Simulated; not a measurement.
All-electron atom: F I in [He] 2s2 2p4 3s1 (not the ground configuration).

Calculated with a radial shooting solver on a logarithmic mesh with Libxc functionals: non-relativistic Kohn-Sham, r2SCAN, spin-polarised, spherical densities, point nucleus; open shells are filled with parallel spins first; meta-GGA in the generalised Kohn-Sham scheme.

Energy parts (eV):
| part | energy |
|---|---|
| total | -2700.011 |
| kinetic | 2693.971 |
| electron-nucleus | -6377.994 |
| Hartree | 1254.773 |
| exchange-correlation | -270.762 |

Orbitals (lengths in bohr, moments of r in powers of bohr; <r^-3> diverges for s and p1/2; r(90%) holds 90 % of the orbital's charge):
| orbital | occ. | eigenvalue (eV) | <r^4> | <r^-3> | r(90%) |
|---|---|---|---|---|---|
| 1s up | 1 | -683.3667 | 0.004661 | - | 0.316 |
| 1s down | 1 | -681.1747 | 0.004562 | - | 0.315 |
| 2s up | 1 | -44.1383 | 2.257 | - | 1.51 |
| 2s down | 1 | -39.0543 | 2.616 | - | 1.57 |
| 2p up | 3 | -24.0299 | 3.460 | 9.226 | 1.64 |
| 2p down | 1 | -18.6418 | 4.653 | 8.396 | 1.77 |
| 3s up | 1 | -2.8431 | 883.3 | - | 6.77 |

The highest occupied level is 3s up at -2.843 eV. Spin moment in Bohr magnetons: 3. The density falls to 0.001 e/bohr^3 at r = 4.35 bohr. Summed over all electrons, <r^2> = 30.22 bohr^2, which gives a Langevin (diamagnetic) susceptibility term of -23.9 x 10^-6 cm^3/mol. Virial ratio -V/T = 2.00224.

Run time: the run behind this took 0.17 s of wall time on one thread (processor not recorded).
